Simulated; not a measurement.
Po+, 83 electrons, occupied as [Hg] 6p1 5f2 (not the ground configuration). Calculated with a radial shooting solver on a logarithmic mesh with Libxc functionals: Dirac Kohn-Sham, BLYP, spin-unpolarised, spherical densities, point nucleus; open shells are shared between the two j in proportion to 2j + 1.

Normalised radial functions P(r) = r R(r) (large component), r in bohr:

| r | 6s1/2 | 6p1/2 |
|---|---|---|
| 0.0007083 | 0.0326 | 0.0037 |
| 0.0008313 | 0.0365 | 0.0042 |
| 0.0009833 | 0.0410 | 0.0050 |
| 0.001163 | 0.0460 | 0.0059 |
| 0.001365 | 0.0511 | 0.0069 |
| 0.001615 | 0.0569 | 0.0082 |
| 0.00191 | 0.0630 | 0.0097 |
| 0.002242 | 0.0690 | 0.0115 |
| 0.002652 | 0.0753 | 0.0139 |
| 0.003137 | 0.0816 | 0.0167 |
| 0.003681 | 0.0871 | 0.0200 |
| 0.004354 | 0.0920 | 0.0242 |
| 0.00511 | 0.0953 | 0.0291 |
| 0.006045 | 0.0969 | 0.0352 |
| 0.00715 | 0.0956 | 0.0426 |
| 0.008391 | 0.0909 | 0.0509 |
| 0.009926 | 0.0813 | 0.0610 |
| 0.01174 | 0.0663 | 0.0724 |
| 0.01378 | 0.0461 | 0.0842 |
| 0.0163 | 0.0187 | 0.0970 |
| 0.01928 | -0.0145 | 0.1093 |
| 0.02263 | -0.0499 | 0.1189 |
| 0.02677 | -0.0877 | 0.1247 |
| 0.03166 | -0.1212 | 0.1233 |
| 0.03716 | -0.1427 | 0.1123 |
| 0.04396 | -0.1471 | 0.0878 |
| 0.052 | -0.1260 | 0.0485 |
| 0.06102 | -0.0789 | -0.0017 |
| 0.07218 | -0.0041 | -0.0628 |
| 0.08539 | 0.0848 | -0.1222 |
| 0.1002 | 0.1619 | -0.1633 |
| 0.1185 | 0.2076 | -0.1735 |
| 0.1391 | 0.1935 | -0.1397 |
| 0.1645 | 0.1073 | -0.0563 |
| 0.1946 | -0.0362 | 0.0608 |
| 0.2284 | -0.1834 | 0.1717 |
| 0.2702 | -0.2852 | 0.2435 |
| 0.3196 | -0.2753 | 0.2308 |
| 0.3751 | -0.1446 | 0.1280 |
| 0.4437 | 0.0819 | -0.0500 |
| 0.5249 | 0.3118 | -0.2400 |
| 0.616 | 0.4389 | -0.3638 |
| 0.7286 | 0.4056 | -0.3763 |
| 0.8619 | 0.1936 | -0.2485 |
| 1.011 | -0.1186 | -0.0211 |
| 1.197 | -0.4635 | 0.2670 |
| 1.415 | -0.7267 | 0.5317 |
| 1.661 | -0.8443 | 0.7055 |
| 1.965 | -0.8186 | 0.7742 |
| 2.324 | -0.6762 | 0.7272 |
| 2.728 | -0.4895 | 0.6025 |
| 3.227 | -0.2994 | 0.4329 |
| 3.786 | -0.1603 | 0.2765 |
| 4.479 | -0.0693 | 0.1482 |
| 5.299 | -0.0243 | 0.0668 |
| 6.218 | -0.0072 | 0.0260 |
| 7.355 | -0.0015 | 0.0077 |
| 8.701 | -0.0002 | 0.0017 |
| 10.21 | 0.0000 | 0.0003 |
| 12.08 | 0.0000 | 0.0000 |
| 14.29 | 0.0000 | 0.0000 |
| 16.77 | 0.0000 | 0.0000 |
| 19.83 | 0.0000 | 0.0000 |

6s1/2: eigenvalue -31.981 eV, 5 radial nodes at r = 0.0180, 0.0728, 0.187, 0.419, 0.955 bohr, <r> = 1.95 bohr, 90 % of the charge inside 2.80 bohr. 6p1/2: eigenvalue -21.392 eV, 4 radial nodes at r = 0.0607, 0.179, 0.425, 1.02 bohr, <r> = 2.27 bohr, 90 % of the charge inside 3.29 bohr.

The calculation behind this took 0.28 s of wall time on one thread (processor not recorded).
